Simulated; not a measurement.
Consider the formal exchange of groups at a Ge–B bond: `C[B](C)[GeH3]` + `[AlH2][CH2][AlH2]` → `[AlH2][CH]([AlH2])[GeH3]` + `CBC`.

Gas-phase electronic energies from the program, PBE0-D4/def2-TZVP geometries. CCSD(T)/CBS adds triple-zeta CCSD(T) − MP2 to the extrapolated MP2 energy (def2 sets, frozen cores). For Ge outer-core shells are correlated without core-valence functions, which leaves a few kJ/mol of doubt a bond. Scalar relativity is left out up to krypton.

`C[B](C)[GeH3]`:

Cartesian coordinates in Å:
```
C 1.259 0.867 -0.710
B 0.123 -0.052 -0.169
C -0.203 -1.418 -0.845
Ge -0.996 0.537 1.482
H 1.067 1.938 -0.615
H 2.122 0.671 -0.052
H 1.585 0.635 -1.728
H 0.633 -1.845 -1.408
H -0.982 -1.183 -1.589
H -0.635 -2.179 -0.192
H -0.837 -0.465 2.647
H -0.634 1.932 2.031
H -2.503 0.561 1.147
```

`[AlH2][CH2][AlH2]`:

```xyz
9

Al   -0.019    1.600   -0.534
C     0.697   -0.086    0.093
Al   -0.538   -1.532    0.460
H    -0.212    1.854   -2.090
H    -0.444    2.722    0.508
H     1.393   -0.445   -0.676
H     1.237    0.121    1.025
H    -0.937   -2.550   -0.692
H    -1.177   -1.684    1.906
```

`[AlH2][CH]([AlH2])[GeH3]`:

```xyz
12

Al    0.331    1.028    1.629
C     0.310   -0.370    0.292
Al   -1.290   -1.455    0.205
Ge    0.616    0.442   -1.472
H    -0.484    2.367    1.376
H     1.160    0.825    2.968
H     1.136   -1.050    0.537
H    -2.596   -0.871   -0.483
H    -1.285   -2.916    0.825
H     1.935    1.243   -1.494
H    -0.544    1.392   -1.810
H     0.710   -0.636   -2.572
```

`CBC`:

Cartesian coordinates in Å:
```
C 0.547 -0.881 -0.913
B 0.213 0.478 -0.229
C -0.671 0.602 1.047
H 1.578 -1.120 -0.605
H 0.582 -0.827 -2.004
H -0.078 -1.722 -0.602
H 0.661 1.485 -0.713
H -0.345 1.386 1.735
H -0.828 -0.331 1.594
H -1.660 0.930 0.688
```

```tsv
species	CCSD(T)/CBS(def2) energy (Eh)
`C[B](C)[GeH3]`	-2182.42384
`[AlH2][CH2][AlH2]`	-525.66758
`[AlH2][CH]([AlH2])[GeH3]`	-2602.98298
`CBC`	-105.11307
```

Problem. Work out ΔE.

Solution. ΔE = (-2602.98298) + (-105.11307) − (-2182.42384) − (-525.66758) = -0.00463 Eh = -12.2 kJ/mol.

Largest T1 diagnostic among the species: 0.011.

From PBE to PBE0 (25 % exact exchange), in def2-TZVPP and without D4, ΔE moves by −5.2 kJ/mol. The D4 term adds −3.3 kJ/mol with B3LYP and −1.7 kJ/mol with PBE0; it sums over pairs of atoms, weighted by their polarisabilities, and B3LYP, whose exchange is more repulsive, gets the larger term.

B3LYP here is the variant with VWN-RPA as its local correlation; programs differ in this.

Wall times of runs on species here (9 to 13 atoms): PBE0-D4/def2-TZVPP single point (4 runs), 2 to 3 s each; PBE0-D4/def2-TZVP relaxation (4 runs), 9.5 to 31 s each; CCSD(T)/def2-TZVPP single point (4 runs), 25 s to 2.7 min each; PBE0-D4/def2-TZVP vibrational analysis (4 runs), 80 s to 2.8 min each. They ran on 2 to 4 threads of AMD EPYC 9R45 or Arm Neoverse V2 (where recorded). Some hosts were shared, so the times are rough. The program was a development build.
